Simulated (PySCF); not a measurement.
PySCF input (HF/def2-TZVPD):

```python
from pyscf import gto, scf, dft

mol = gto.M(
    atom='''
    C    -1.30140524   -1.18480293    0.04320733
    I     0.21068024    0.19180387   -0.00699469
    H    -1.68009966   -1.49242257    1.00329335
    H    -1.67752164   -1.56436514   -0.89181858
    ''',
    basis='def2-tzvpd',
    ecp='def2-tzvp',
    charge=0,
    spin=1,
    verbose=4,
)

mf = scf.UHF(mol).density_fit(auxbasis='def2-universal-jkfit')
mf.conv_tol = 1e-9
mf.max_cycle = 100
mf.max_memory = 1500
mf.kernel()
if not mf.converged:
    mf = mf.newton()
    mf.kernel(mf.make_rdm1())
for _ in range(2):
    mo, _, stable, _ = mf.stability(return_status=True)
    if stable:
        break
    mf.kernel(mf.make_rdm1(mo, mf.mo_occ))
mf.analyze()
```

Output:

```
ECP def2-tzvp not found for  C
ECP def2-tzvp not found for  H
PySCF version 2.14.0

[INPUT] verbose = 4
[INPUT] num. atoms = 4
[INPUT] num. electrons = 33
[INPUT] charge = 0
[INPUT] spin (= nelec alpha-beta = 2S) = 1
[INPUT] symmetry False subgroup None
[INPUT] Mole.unit = angstrom
[INPUT] Symbol           X                Y                Z      unit          X                Y                Z       unit  Magmom
[INPUT]  1 C     -1.301405240000  -1.184802930000   0.043207330000 AA   -2.459299480674  -2.238953049282   0.081650020274 Bohr   0.0
[INPUT]  2 I      0.210680240000   0.191803870000  -0.006994690000 AA    0.398127953458   0.362456783932  -0.013218048426 Bohr   0.0
[INPUT]  3 H     -1.680099660000  -1.492422570000   1.003293350000 AA   -3.174928219375  -2.820269919420   1.895949654097 Bohr   0.0
[INPUT]  4 H     -1.677521640000  -1.564365140000  -0.891818580000 AA   -3.170056467631  -2.956221673417  -1.685292868999 Bohr   0.0

nuclear repulsion = 54.6866890667561
number of shells = 42
number of NR pGTOs = 178
number of NR cGTOs = 114
basis = def2-tzvpd
ecp = def2-tzvp

******** <class 'pyscf.df.df_jk.DFUHF'> ********
method = DFUHF
initial guess = minao
damping factor = 0
level_shift factor = 0
DIIS = <class 'pyscf.scf.diis.CDIIS'>
diis_start_cycle = 1
diis_space = 8
diis_damp = 0
SCF conv_tol = 1e-09
SCF conv_tol_grad = None
SCF max_cycles = 100
direct_scf = False
number electrons alpha = 17  beta = 16
Set gradient conv threshold to 3.16228e-05
******** <class 'pyscf.df.df.DF'> ********
auxbasis = def2-universal-jkfit
init E= -292.514944371123
  alpha nocc = 17  HOMO = -0.496884901503044  LUMO = -0.495763524306954
  beta  nocc = 16  HOMO = -0.806154644805202  LUMO = -0.496884901503044

WARN: HOMO -0.496884901503044 >= LUMO -0.496884901503044

cycle= 1 E= -334.426948475445  delta_E= -41.9  |g|= 2.03  |ddm|= 14.3
  alpha nocc = 17  HOMO = -0.0721346640620926  LUMO = 0.0200483344583432
  beta  nocc = 16  HOMO = -0.0852807781305156  LUMO = 0.0109555577997681
  HOMO = -0.0721346640621  LUMO = 0.0109555577998  gap/eV = 2.26100
cycle= 2 E= -335.173212799197  delta_E= -0.746  |g|= 1.19  |ddm|=  3.9
  alpha nocc = 17  HOMO = -0.282825335374833  LUMO = 0.0473565392465688
  beta  nocc = 16  HOMO = -0.333530303720798  LUMO = 0.0371104089059171
  HOMO = -0.282825335375  LUMO = 0.0371104089059  gap/eV = 8.70590
cycle= 3 E= -335.630816078078  delta_E= -0.458  |g|= 0.191  |ddm|= 1.17
  alpha nocc = 17  HOMO = -0.344255022738869  LUMO = 0.0431402059654968
  beta  nocc = 16  HOMO = -0.375610826103973  LUMO = 0.0335735022392992
  HOMO = -0.344255022739  LUMO = 0.0335735022393  gap/eV = 10.28124
cycle= 4 E= -335.64934241782  delta_E= -0.0185  |g|= 0.0908  |ddm|= 0.212
[...]
  beta  nocc = 16  HOMO = -0.372312320177896  LUMO = 0.0446669701426927
  HOMO = -0.336863218572  LUMO = 0.0446669701427  gap/eV = 10.38197
Extra cycle  E= -335.655566776084  delta_E= -5.22e-11  |g|= 3.61e-06  |ddm|= 1.24e-05
converged SCF energy = -335.655566776084  <S^2> = 0.77535298  2S+1 = 2.0251943
uhf_internal: lowest eigs of H = [0.25392724 0.28591847 0.3164829 ]
<class 'pyscf.df.df_jk.DFUHF'> wavefunction is stable in the internal stability analysis
**** SCF Summaries ****
Total Energy =                        -335.655566776083731
Nuclear Repulsion Energy =              54.686689066756131
One-electron Energy =                 -678.493889200351759
Two-electron Energy =                  288.151633357511912
Two-electron Coulomb Energy =          315.225014500887028
DFT Exchange-Correlation Energy =      -27.073381143375116
HOMO-LUMO gap [eV] =                    10.381965243399501
**** MO energy ****
                             alpha | beta                alpha | beta
MO #1   energy= -11.2913168035718  | -11.2649505261641  occ= 1 | 1
MO #2   energy= -7.74046886272014  | -7.74054269428206  occ= 1 | 1
MO #3   energy= -5.59353119042234  | -5.595590266896    occ= 1 | 1
MO #4   energy= -5.58696948749108  | -5.58554059728471  occ= 1 | 1
MO #5   energy= -5.58561278382089  | -5.58515798851229  occ= 1 | 1
MO #6   energy= -2.29086156421801  | -2.29146042950341  occ= 1 | 1
MO #7   energy= -2.28669671356546  | -2.28640728474146  occ= 1 | 1
MO #8   energy= -2.28539957835881  | -2.28636069963157  occ= 1 | 1
MO #9   energy= -2.27680089234122  | -2.27596679189105  occ= 1 | 1
MO #10  energy= -2.27678039884957  | -2.27596408504066  occ= 1 | 1
MO #11  energy= -1.01264182008097  | -0.955585337355641 occ= 1 | 1
MO #12  energy= -0.839945185127064 | -0.801399544643106 occ= 1 | 1
MO #13  energy= -0.632291732815624 | -0.617455700420845 occ= 1 | 1
MO #14  energy= -0.506148658459702 | -0.486137640684911 occ= 1 | 1
MO #15  energy= -0.473314008179097 | -0.38200723704047  occ= 1 | 1
MO #16  energy= -0.372121522665427 | -0.372312320177896 occ= 1 | 1
MO #17  energy= -0.33686321857202  | 0.0446669701426927 occ= 1 | 0
MO #18  energy= 0.0413564222456948 | 0.0590177840705863 occ= 0 | 0
MO #19  energy= 0.0589054534846    | 0.0594656589011871 occ= 0 | 0
MO #20  energy= 0.0611797172072501 | 0.0796529635138765 occ= 0 | 0
MO #21  energy= 0.0781220275520127 | 0.0810937989423966 occ= 0 | 0
MO #22  energy= 0.116079670973653  | 0.124846250772354  occ= 0 | 0
MO #23  energy= 0.135170953516935  | 0.141869075109747  occ= 0 | 0
MO #24  energy= 0.149106207652737  | 0.150833746646998  occ= 0 | 0
MO #25  energy= 0.158351034013222  | 0.161121978464135  occ= 0 | 0
MO #26  energy= 0.167361251026922  | 0.169155611592693  occ= 0 | 0
MO #27  energy= 0.190705644697735  | 0.202814509626803  occ= 0 | 0
MO #28  energy= 0.203612040288762  | 0.226493213867394  occ= 0 | 0
MO #29  energy= 0.223073167834     | 0.226848350396439  occ= 0 | 0
MO #30  energy= 0.250765381351427  | 0.25434083314599   occ= 0 | 0
MO #31  energy= 0.260405188780563  | 0.269381982106111  occ= 0 | 0
MO #32  energy= 0.261307694433747  | 0.280428933069768  occ= 0 | 0
MO #33  energy= 0.284809083376045  | 0.292596106059184  occ= 0 | 0
MO #34  energy= 0.302755315774716  | 0.30272913185091   occ= 0 | 0
MO #35  energy= 0.352372523129374  | 0.355512139244336  occ= 0 | 0
MO #36  energy= 0.361229388554681  | 0.371918355452282  occ= 0 | 0
MO #37  energy= 0.375468905056527  | 0.375264756577929  occ= 0 | 0
MO #38  energy= 0.376038482859972  | 0.385856530087897  occ= 0 | 0
MO #39  energy= 0.392871955525834  | 0.400219347961755  occ= 0 | 0
MO #40  energy= 0.408770212647275  | 0.411104651516458  occ= 0 | 0
MO #41  energy= 0.427284686505502  | 0.431988614418104  occ= 0 | 0
MO #42  energy= 0.442107918391958  | 0.442969151239785  occ= 0 | 0
MO #43  energy= 0.444581744181183  | 0.446460114432619  occ= 0 | 0
MO #44  energy= 0.47673294303517   | 0.479764532388455  occ= 0 | 0
MO #45  energy= 0.505728769807314  | 0.507709816510125  occ= 0 | 0
MO #46  energy= 0.510997785096083  | 0.530275895429586  occ= 0 | 0
MO #47  energy= 0.524976247341845  | 0.5471231403819    occ= 0 | 0
MO #48  energy= 0.536353153587133  | 0.552009053559478  occ= 0 | 0
MO #49  energy= 0.546082775653622  | 0.561425465060531  occ= 0 | 0
MO #50  energy= 0.574901718630283  | 0.60774524449876   occ= 0 | 0
MO #51  energy= 0.644157350989552  | 0.653489681918357  occ= 0 | 0
MO #52  energy= 0.676470842461216  | 0.687726243741645  occ= 0 | 0
MO #53  energy= 0.69628708130568   | 0.69419166556073   occ= 0 | 0
MO #54  energy= 0.844980691405159  | 0.858360703109591  occ= 0 | 0
MO #55  energy= 0.851883994815804  | 0.85838442520571   occ= 0 | 0
MO #56  energy= 0.930386945626557  | 0.95329078686972   occ= 0 | 0
MO #57  energy= 0.943189149132982  | 0.967526046221511  occ= 0 | 0
MO #58  energy= 0.967673896735361  | 1.01702195533854   occ= 0 | 0
MO #59  energy= 1.07814893480827   | 1.08548817738407   occ= 0 | 0
MO #60  energy= 1.09307452206251   | 1.09751205499744   occ= 0 | 0
MO #61  energy= 1.1307879895625    | 1.13445409423529   occ= 0 | 0
MO #62  energy= 1.13403496373843   | 1.13790380410074   occ= 0 | 0
MO #63  energy= 1.14551551538334   | 1.16594683690034   occ= 0 | 0
MO #64  energy= 1.16558986482467   | 1.16813499745171   occ= 0 | 0
MO #65  energy= 1.28157899570872   | 1.30183666316125   occ= 0 | 0
MO #66  energy= 1.32902800711351   | 1.3467286715097    occ= 0 | 0
MO #67  energy= 1.34555895070954   | 1.35167854034274   occ= 0 | 0
MO #68  energy= 1.40729029904327   | 1.41308160396655   occ= 0 | 0
MO #69  energy= 1.46725029583218   | 1.47890735865213   occ= 0 | 0
MO #70  energy= 1.51095107044666   | 1.51121082476758   occ= 0 | 0
MO #71  energy= 1.71133410736894   | 1.71245390029065   occ= 0 | 0
MO #72  energy= 1.75147164495169   | 1.76126576082086   occ= 0 | 0
MO #73  energy= 1.78320369713341   | 1.78806566183387   occ= 0 | 0
MO #74  energy= 1.78505190272986   | 1.79231713031917   occ= 0 | 0
MO #75  energy= 1.79596052383756   | 1.79959254053744   occ= 0 | 0
MO #76  energy= 1.8524231286864    | 1.88618579852181   occ= 0 | 0
MO #77  energy= 1.88918965957001   | 1.92399942312212   occ= 0 | 0
MO #78  energy= 1.95495973244602   | 1.97640765318246   occ= 0 | 0
MO #79  energy= 2.04359490745968   | 2.06276106703902   occ= 0 | 0
MO #80  energy= 2.11668436726595   | 2.14134723325042   occ= 0 | 0
MO #81  energy= 2.18082631073156   | 2.17999988890677   occ= 0 | 0
MO #82  energy= 2.2028249172734    | 2.2133670492277    occ= 0 | 0
MO #83  energy= 2.35525665365627   | 2.36173693953028   occ= 0 | 0
MO #84  energy= 2.50040148781055   | 2.51221575700588   occ= 0 | 0
MO #85  energy= 2.69582263145006   | 2.71529854630153   occ= 0 | 0
MO #86  energy= 2.71065457155802   | 2.72411508151244   occ= 0 | 0
MO #87  energy= 2.94322159324773   | 2.96270235055942   occ= 0 | 0
MO #88  energy= 2.97401714284618   | 2.97765608021459   occ= 0 | 0
MO #89  energy= 3.04631663606218   | 3.08344549604729   occ= 0 | 0
MO #90  energy= 3.24082159016051   | 3.28206324932581   occ= 0 | 0
MO #91  energy= 3.37658730543792   | 3.40244742919383   occ= 0 | 0
MO #92  energy= 3.39839251457202   | 3.45078228601005   occ= 0 | 0
MO #93  energy= 3.43863929096486   | 3.46143507614783   occ= 0 | 0
MO #94  energy= 3.45061654317801   | 3.48635415077971   occ= 0 | 0
MO #95  energy= 3.48564688215309   | 3.50302596372255   occ= 0 | 0
MO #96  energy= 3.49966533188075   | 3.51294820165431   occ= 0 | 0
MO #97  energy= 3.54381203107899   | 3.54498276455994   occ= 0 | 0
MO #98  energy= 3.55810374662141   | 3.56971252923969   occ= 0 | 0
MO #99  energy= 3.59347409911093   | 3.60245555406744   occ= 0 | 0
MO #100 energy= 3.62169808595717   | 3.63310745633141   occ= 0 | 0
MO #101 energy= 3.77754822833828   | 3.79054812096058   occ= 0 | 0
MO #102 energy= 3.77903120395075   | 3.79661659147248   occ= 0 | 0
MO #103 energy= 3.8458633987021    | 3.86887254059696   occ= 0 | 0
MO #104 energy= 3.88690380877301   | 3.89299221143462   occ= 0 | 0
[...]
```
